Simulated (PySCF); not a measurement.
Geometry (Å), X unknown:
```json
{"atom": "X1", "x": "0.04", "y": "0.01", "z": "-1.47"}
{"atom": "N2", "x": "0.04", "y": "0.01", "z": "0.49"}
{"atom": "C3", "x": "0.02", "y": "0.00", "z": "1.65"}
{"atom": "C4", "x": "0.00", "y": "-0.01", "z": "3.09"}
{"atom": "H5", "x": "0.91", "y": "0.49", "z": "3.48"}
{"atom": "H6", "x": "-0.02", "y": "-1.04", "z": "3.46"}
{"atom": "H7", "x": "-0.89", "y": "0.53", "z": "3.46"}
{"atom": "N8", "x": "0.04", "y": "0.02", "z": "-3.40"}
{"atom": "C9", "x": "0.01", "y": "-0.02", "z": "-4.58"}
{"atom": "S10", "x": "-0.03", "y": "-0.06", "z": "-6.18"}
```

Total charge 0, multiplicity 1, PBE0-D3(BJ)/def2-SVP geometry.

GIAO shieldings of the other atoms, PBE0, x2c-TZVPall-2c with free s on X and pcSseg-1 elsewhere, two-component X2C with screened spin–orbit coupling, gas phase (PySCF).

| atoms | spin-free (ppm) | with spin–orbit (ppm) |
| --- | --- | --- |
| S10 | 768.4 | 792.9 |
| N2 | 48.6 | 48.7 |
| N8 | 136.5 | 132.9 |
| C3 | 69.6 | 67.8 |
| C4 | 182.6 | 182.5 |
| C9 | 37.6 | 37.7 |
| H5/H6/H7 | 29.02 | 29.24 |

The difference holds spin–orbit coupling and the nuclei's own spin-dependent field terms, which count from fluorine on.

What is X, and roughly what is its own shielding with spin–orbit coupling?

Answers

X is gold (Au); σ = 12231 ppm at X1. The compound is `CC#[N]->[Au][N]=C=S`, C3H3AuN2S.

Time and hardware: of two timed runs behind this (inputs of 10 atoms), the shorter took 1.7 min of wall time and the longer 7.5 min, on one thread of Arm Neoverse V2. The hosts were shared with other jobs, which can slow a run.
